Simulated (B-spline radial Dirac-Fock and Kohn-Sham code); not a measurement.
# Form factor and incoherent scattering function of Pu⁷⁴⁺

System: Pu⁷⁴⁺, configuration 1s2 2s2 2p6 3s2 3p6 3d2.

Calculated with a B-spline atomic structure program, using relativistic Hartree-Fock (Dirac-Fock) wave functions, averaged over the configuration. f₀ is the Fourier transform of the spherical electron density, S the Waller-Hartree incoherent function, and s = sin θ/λ. The electron scattering factor follows from the Mott-Bethe formula f_e = 0.023934 Å⁻¹·(Z − f₀)/s².

```csv
s (Å⁻¹),f₀,S,f_e (Å)
0,20.000,0.000,–
0.05,19.996,0.005,708.488
0.1,19.983,0.018,177.153
0.15,19.961,0.041,78.758
0.2,19.930,0.072,44.320
0.25,19.892,0.112,28.379
0.3,19.844,0.161,19.721
0.35,19.788,0.219,14.499
0.4,19.724,0.285,11.111
0.45,19.652,0.359,8.787
0.5,19.571,0.441,7.125
0.6,19.387,0.628,4.961
0.7,19.173,0.843,3.655
0.8,18.930,1.086,2.807
0.9,18.661,1.352,2.226
1,18.367,1.639,1.810
1.1,18.050,1.945,1.502
1.2,17.713,2.266,1.268
1.4,16.987,2.944,0.940
1.6,16.208,3.653,0.727
1.8,15.395,4.373,0.581
2,14.566,5.091,0.475
2.5,12.527,6.800,0.312
3,10.693,8.317,0.222
3.5,9.171,9.618,0.166
4,7.984,10.716,0.129
5,6.436,12.417,0.084
6,5.533,13.670,0.059
```

f₀ starts at the number of electrons, 20, and has fallen to half at s ≈ 3.23 Å⁻¹. The sum of ⟨r²⟩ over the electrons is 0.2365 bohr². For an ion f_e diverges as s goes to zero, because of the net charge.
